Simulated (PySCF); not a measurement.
Ag(CO)Cl, CAgClO (singlet state).
Structure used (PBE0-D3(BJ)/def2-SVP), in Å, numbered top down from 1:
```
atom  x, y, z in Å
Ag1   -0.012    0.011   -0.715
C2    -0.006    0.005    1.286
O3     0.016   -0.014    2.413
Cl4    0.002   -0.001   -2.984
```

Jobs on this species (4 atoms, 78 electrons) with PySCF (density fitting). Hardware of each: one thread of an Arm Neoverse V1, no GPU, shared host. Other jobs ran on the host; a repeat could differ by tens of per cent or more.

```json
{"level and settings": "PBE0/pcSseg-1 (def2-TZVP on Ag)", "work": "shieldings, charges and field gradients", "basis functions": "98", "SCF cycles": "?", "wall time": "?"}
{"level and settings": "CAM-B3LYP/def2-SVPD", "work": "10 singlets by full TDDFT, 4 Tamm–Dancoff triplets, polarisability", "basis functions": "104", "SCF cycles": "?", "wall time": "?"}
{"level and settings": "PBE0-D3(BJ)/def2-SVP, grid level 1", "work": "geometry optimisation from a GFN2-xTB start", "basis functions": "77", "SCF cycles": "32", "wall time": "9.9 s"}
{"level and settings": "B3LYP/pcSseg-1 (def2-TZVP on Ag)", "work": "shieldings", "basis functions": "98", "SCF cycles": "16", "wall time": "4.4 s"}
```

**Question.** Fill in the missing figures.

**Answer.** 
- PBE0/pcSseg-1 (def2-TZVP on Ag); shieldings, charges and field gradients: 4.5 s, 15 SCF cycles
- CAM-B3LYP/def2-SVPD; 10 singlets by full TDDFT, 4 Tamm–Dancoff triplets, polarisability: 8.2 s, 14 SCF cycles

**Question.** What do all jobs in the table cost together?

**Answer.** About 27 s; the longest takes about 37 % of that, and about 2.2 times as long as the shortest.
